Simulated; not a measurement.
Species: S4+. Configuration: [Ne] 3s1 4s1 (not the ground configuration). Calculated with a radial shooting solver on a logarithmic mesh with Libxc functionals: scalar-relativistic Kohn-Sham, r2SCAN, spin-polarised, spherical densities, finite nucleus; open shells are filled with parallel spins first; meta-GGA in the generalised Kohn-Sham scheme; Fermi nuclear charge, rms radius 3.2611 fm.

Local quantities along the radius. ELF = 1/(1 + alpha^2) is the electron localisation function; alpha = (tau - tau_W)/tau_unif compares the Pauli kinetic energy density with that of the uniform gas (summed over spins). tau is taken from the large components.

```
   r/bohr * ELF (the largest magnitude, 1, reaches the edge; | marks zero)
 0.003556 |                                                      *
 0.004593 |                                                      *
 0.005934 |                                                      *
 0.007604 |                                                      *
 0.009822 |                                                      *
  0.01269 |                                                      *
  0.01639 |                                                      *
  0.02117 |                                                      *
  0.02735 |                                                      *
  0.03505 |                                                      *
  0.04527 |                                                      *
  0.05848 |                                                     *
  0.07554 |                                                   *
  0.09758 |                                          *
    0.126 |                     *
   0.1628 |           *
   0.2086 |                  *
   0.2695 |                                   *
   0.3482 |                                             *
   0.4497 |                                               *
   0.5809 |                                          *
   0.7504 |                    *
   0.9616 |       *
    1.242 |                              *
    1.605 |              *
    2.073 |*
    2.677 |                          *
    3.459 |                                                     *
    4.432 |                                                      *
    5.725 |                                                      *
    7.396 |                                                      *
```

On this mesh the ELF has minima near r = 0.16, 0.96, 2.1 bohr, which separate the shells, and maxima near 0.45 (0.87), 1.4 (0.64).

Cost: the run behind this needed 0.14 s (wall time) on one thread of Arm Neoverse V2. The host was shared with other jobs, which can slow a run.
